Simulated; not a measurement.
Spin polarisation of the 6d9 shell in neutral darmstadtium. Start: [Rn] 5f14 6d(up 4.5, down 4.5) 7s(up 0.5, down 0.5); electrons of 6d are moved from spin down to spin up, other shells keep equal spins. Method: non-relativistic Kohn-Sham, PBE, spin-polarised, spherical densities, point nucleus; computed with a radial shooting solver on a logarithmic mesh with Libxc functionals. Estimate the energy gained and the exchange splitting at a moment of 1 Bohr magnetons.

Answer. At moment 1 the spin-polarisation energy is -0.130 eV and the 6d exchange splitting 0.519 eV, that is 0.519 eV per Bohr magneton; E = -I m^2/4 would give I = 0.519 eV.

Cost: of two timed runs behind this, the shorter took 0.26 s of wall time and the longer 0.27 s, on one thread (processor not recorded).
